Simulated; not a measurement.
Steps of a relaxation of `OC(F)=C=N[SiH3]` with RKS PBE-D4/def2-SVP.

```sh
$ dft run in.yaml --threads 4 --pin off --events-out ev --progress --plain --max-ram 10444MiB
```

```yaml
crystal:
  periodic: [false, false, false]
  atoms:
    - {symbol: O, position_ang: [-0.113400, -2.077800, -2.152000]}
    - {symbol: C, position_ang: [0.689600, -1.173400, -1.516000]}
    - {symbol: F, position_ang: [1.955900, -1.095700, -1.892600]}
    - {symbol: C, position_ang: [0.300400, -0.423100, -0.554200]}
    - {symbol: N, position_ang: [-0.235200, 0.203600, 0.294500]}
    - {symbol: Si, position_ang: [-0.360600, 1.379500, 1.612000]}
    - {symbol: H, position_ang: [-1.012000, -1.929500, -1.748900]}
    - {symbol: H, position_ang: [0.599700, 0.970900, 2.693000]}
    - {symbol: H, position_ang: [-1.755600, 1.390200, 2.145600]}
    - {symbol: H, position_ang: [0.014300, 2.704100, 1.121500]}
basis:
  gaussian: {orbitals: def2-SVP}
hamiltonian: {xc: pbe, dispersion: d4}
relax: {f_tol: 0.03, max_steps: 200}
```

Positions (Å) and forces (eV/Å) along the path, 13 of 19 steps:

```xyz
10
step=1 energy=-16246.1609 eV
O    -0.113   -2.078   -2.152   -0.637   -0.183   -0.010
C     0.690   -1.173   -1.516    0.574   -1.379   -1.680
F     1.956   -1.096   -1.893    0.970   -0.555   -0.984
C     0.300   -0.423   -0.554   -0.025   -0.376   -0.268
N    -0.235    0.204    0.294   -1.654    3.544    4.193
Si   -0.361    1.379    1.612   -0.059   -1.448   -0.463
H    -1.012   -1.929   -1.749    0.744   -0.333   -0.587
H     0.600    0.971    2.693    0.023    0.060    0.125
H    -1.756    1.390    2.146   -0.111   -0.083   -0.076
H     0.014    2.704    1.121    0.176    0.754   -0.251
10
step=2 energy=-16246.5115 eV
O    -0.105   -2.118   -2.186    0.071    0.118    0.138
C     0.687   -1.202   -1.538   -0.007   -0.004   -0.014
F     1.954   -1.147   -1.964    0.090   -0.306   -0.403
C     0.295   -0.416   -0.544   -0.628    0.010    0.356
N    -0.232    0.254    0.339    0.368    0.780    0.538
Si   -0.348    1.403    1.654   -0.105   -0.684   -0.329
H    -1.008   -1.988   -1.824    0.192   -0.163   -0.261
H     0.593    1.019    2.767   -0.016    0.045    0.046
H    -1.766    1.380    2.137   -0.018   -0.026   -0.018
H     0.013    2.764    1.164    0.053    0.231   -0.052
10
step=3 energy=-16246.5739 eV
O    -0.092   -2.150   -2.176    0.174    0.143    0.205
C     0.677   -1.208   -1.540   -0.022    0.199    0.169
F     1.934   -1.171   -2.016   -0.129   -0.059   -0.076
C     0.293   -0.399   -0.542   -0.440   -0.213    0.127
N    -0.206    0.300    0.342    0.589    0.178   -0.276
Si   -0.339    1.407    1.667   -0.116   -0.141   -0.046
H    -1.008   -2.029   -1.863   -0.039   -0.065   -0.117
H     0.573    1.038    2.811   -0.014    0.007    0.015
H    -1.770    1.364    2.115    0.010   -0.010   -0.012
H     0.021    2.796    1.205   -0.010   -0.038    0.012
10
step=6 energy=-16246.7110 eV
O    -0.042   -2.343   -1.897   -0.122    0.785    0.553
C     0.652   -1.205   -1.514   -0.063   -0.362   -0.522
F     1.817   -1.094   -2.208   -0.452    0.052    0.365
C     0.294   -0.294   -0.599   -0.061    0.315    0.570
N    -0.111    0.592    0.169    0.252   -0.631   -1.105
Si   -0.308    1.434    1.671    0.079   -0.248    0.432
H    -1.006   -2.142   -1.842    0.463   -0.087   -0.137
H     0.443    0.839    2.871   -0.138    0.237   -0.272
H    -1.790    1.302    1.934    0.150    0.172    0.033
H     0.133    2.860    1.418   -0.108   -0.234    0.083
10
step=7 energy=-16246.7619 eV
O    -0.037   -2.353   -1.830   -0.107    0.707    0.417
C     0.657   -1.203   -1.503   -0.072   -0.404   -0.514
F     1.810   -1.088   -2.209   -0.324    0.000    0.259
C     0.292   -0.278   -0.611    0.019    0.243    0.493
N    -0.133    0.618    0.125    0.070   -0.363   -0.713
Si   -0.309    1.415    1.662    0.091   -0.178    0.336
H    -0.993   -2.120   -1.848    0.394   -0.147   -0.137
H     0.449    0.809    2.846   -0.114    0.161   -0.240
H    -1.788    1.312    1.940    0.117    0.114    0.026
H     0.135    2.837    1.429   -0.073   -0.134    0.071
10
step=9 energy=-16246.8698 eV
O    -0.030   -2.375   -1.629   -0.738    0.783   -0.176
C     0.636   -1.180   -1.466   -0.275   -0.536   -0.163
F     1.798   -1.102   -2.146    0.062    0.008   -0.059
C     0.260   -0.218   -0.622   -0.002    0.021    0.243
N    -0.229    0.705    0.030   -0.108    0.000   -0.183
Si   -0.315    1.398    1.644    0.132   -0.042    0.122
H    -0.925   -2.170   -2.027    0.983   -0.274    0.282
H     0.513    0.719    2.718   -0.075    0.015   -0.091
H    -1.770    1.356    2.012    0.036    0.000    0.011
H     0.145    2.816    1.489   -0.017    0.023    0.014
10
step=11 energy=-16246.9327 eV
O    -0.057   -2.349   -1.493   -0.624    0.026   -0.467
C     0.588   -1.156   -1.439    0.079    0.075    0.168
F     1.786   -1.116   -2.074   -0.070    0.030   -0.029
C     0.204   -0.167   -0.623   -0.172    0.101   -0.009
N    -0.340    0.781   -0.043    0.306   -0.010   -0.061
Si   -0.290    1.408    1.620   -0.233   -0.119    0.044
H    -0.796   -2.275   -2.155    0.606   -0.112    0.427
H     0.540    0.608    2.596    0.039    0.036   -0.070
H    -1.728    1.383    2.053    0.017    0.026    0.059
H     0.176    2.833    1.560    0.053   -0.052   -0.062
10
step=14 energy=-16246.9605 eV rejected
O    -0.084   -2.339   -1.359   -0.033    0.197   -0.098
C     0.513   -1.120   -1.415    0.231   -0.034   -0.136
F     1.671   -1.053   -2.135   -0.086   -0.107    0.063
C     0.137   -0.067   -0.686   -0.419    0.172    0.310
N    -0.328    0.909   -0.081    0.037   -0.393   -0.170
Si   -0.306    1.401    1.630    0.213    0.091   -0.055
H    -0.562   -2.512   -2.201    0.114    0.109    0.124
H     0.484    0.482    2.532   -0.048    0.015   -0.032
H    -1.738    1.471    2.075    0.019   -0.033   -0.041
H     0.296    2.777    1.644   -0.028   -0.017    0.035
10
step=15 energy=-16246.9797 eV
O    -0.117   -2.334   -1.424    0.049    0.033    0.014
C     0.531   -1.142   -1.384   -0.050   -0.063   -0.023
F     1.736   -1.096   -2.014   -0.058    0.002    0.022
C     0.098   -0.111   -0.656   -0.005    0.014    0.024
N    -0.382    0.860   -0.065    0.012    0.003   -0.066
Si   -0.298    1.410    1.622    0.006   -0.016   -0.005
H    -0.583   -2.418   -2.283    0.036    0.028    0.001
H     0.557    0.538    2.504    0.008   -0.006    0.026
H    -1.710    1.437    2.126   -0.004    0.000    0.000
H     0.252    2.804    1.576    0.006    0.005    0.007
10
step=16 energy=-16246.9810 eV
O    -0.117   -2.335   -1.412   -0.034   -0.007   -0.074
C     0.520   -1.138   -1.384    0.002   -0.005    0.000
F     1.721   -1.090   -2.021   -0.004    0.000   -0.005
C     0.090   -0.102   -0.664   -0.022   -0.017    0.026
N    -0.382    0.873   -0.072    0.001    0.011   -0.037
Si   -0.294    1.408    1.620    0.006    0.017    0.032
H    -0.559   -2.439   -2.283    0.049    0.015    0.073
H     0.550    0.530    2.508    0.004   -0.013   -0.007
H    -1.708    1.441    2.120   -0.004   -0.001   -0.005
H     0.264    2.800    1.590    0.002    0.000   -0.005
10
step=17 energy=-16246.9809 eV rejected
O    -0.111   -2.336   -1.408    0.014   -0.051   -0.030
C     0.518   -1.136   -1.378   -0.031   -0.050   -0.037
F     1.711   -1.073   -2.029   -0.043    0.022    0.055
C     0.070   -0.108   -0.657    0.079    0.084   -0.018
N    -0.401    0.871   -0.072   -0.010    0.006    0.033
Si   -0.294    1.409    1.621   -0.018   -0.017   -0.001
H    -0.531   -2.447   -2.287    0.000   -0.006    0.012
H     0.539    0.515    2.505   -0.001   -0.004   -0.014
H    -1.706    1.467    2.125    0.004    0.003    0.003
H     0.288    2.789    1.584    0.006    0.012   -0.003
10
step=18 energy=-16246.9815 eV
O    -0.114   -2.336   -1.409   -0.012   -0.013   -0.032
C     0.517   -1.137   -1.381    0.000   -0.003   -0.005
F     1.716   -1.082   -2.021    0.004    0.001   -0.003
C     0.083   -0.101   -0.663   -0.019   -0.005    0.019
N    -0.391    0.874   -0.074    0.002    0.017   -0.014
Si   -0.295    1.408    1.620    0.003    0.004    0.013
H    -0.546   -2.445   -2.283    0.020    0.006    0.030
H     0.545    0.519    2.501    0.001   -0.006   -0.005
H    -1.707    1.453    2.123   -0.001    0.000   -0.002
H     0.275    2.795    1.589    0.002    0.000   -0.002
10
step=19 energy=-16246.9819 eV
O    -0.106   -2.338   -1.402    0.006   -0.005   -0.002
C     0.511   -1.131   -1.379   -0.004   -0.014    0.007
F     1.710   -1.066   -2.018    0.002    0.009    0.002
C     0.065   -0.098   -0.663    0.008    0.006    0.000
N    -0.409    0.880   -0.078   -0.005    0.015    0.011
Si   -0.296    1.407    1.618    0.002   -0.008   -0.006
H    -0.522   -2.461   -2.281   -0.008   -0.005   -0.006
H     0.535    0.498    2.488   -0.005    0.004   -0.004
H    -1.704    1.473    2.130    0.006    0.001   -0.001
H     0.299    2.784    1.588   -0.002   -0.002    0.001
```

Run time 20 s (4 threads of an Arm Neoverse V2 on a shared host); peak host memory 0.19 GiB.
